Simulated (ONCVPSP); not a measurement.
Transferability test, ONCV potential for Bk

```
Element                 : berkelium (Bk)
Generator               : ONCVPSP 4.0.1
Type                    : optimised norm-conserving Vanderbilt (ONCV)
Functional              : PBE
Relativity              : scalar-relativistic
Frozen core             : [Xe] 4f14 5d10
Valence charge          : 19
Reference configuration : 5f9 6s2 6p6 6d1 7s1
Partial waves           : 6s+7s: rc 1.85 bohr, ncon 3, nbas 6, qcut 6.5 1/bohr, 2 projectors; 6p: rc 2.70 bohr, ncon 4, nbas 8, qcut 6 1/bohr, 2 projectors, debl 3.4 Ha; 6d: rc 3.05 bohr, ncon 4, nbas 7, qcut 2.9 1/bohr, 3 projectors, debl 3.3 Ha; 5f: rc 1.05 bohr, ncon 5, nbas 10, qcut 11.5 1/bohr, 1 projector
Local potential         : polynomial inside 1.05 bohr (lpopt 1, dvloc0 0 Ha)
Core correction         : polynomial model core, fcfact 0.75
```

Energies are relative to the spin-unpolarised reference configuration 5f9 6s2 6p6 6d1 7s1; without spin polarisation the order of configurations can differ from experiment. Not all tests gave a result: 1 of 4 tests not solved or not reliable.

| valence configuration | charge | ΔE all-electron (eV) | error AE − PS (meV) |
| --- | --- | --- | --- |
| 5f9 6s2 6p6 6d0 7s2 | 0 | -3.044 | +3.1 |
| 5f9 6s2 6p6 6d0 7s1 | +1 | 3.481 | -3.2 |
| 5f8 6s2 6p6 6d1 7s2 | 0 | 1.172 | +45 |

Levels in the configuration 5f9 6s2 6p6 6d0 7s1:

| level | all-electron (eV) | pseudo (eV) |
| --- | --- | --- |
| 5f | -10.091 | -10.054 |
| 6s | -61.023 | -61.002 |
| 6p | -30.293 | -30.278 |
| 7s | -9.246 | -9.247 |

Note: ghosts flagged at negative energy: s at -177.6 eV; GHOST(+) flagged for p at 39.3 eV, d at 252.5 eV. A true bound ghost makes a file unfit for plane-wave use.

Time and hardware: the ONCVPSP run behind this took 8.9 s of wall time on one thread (processor not recorded).
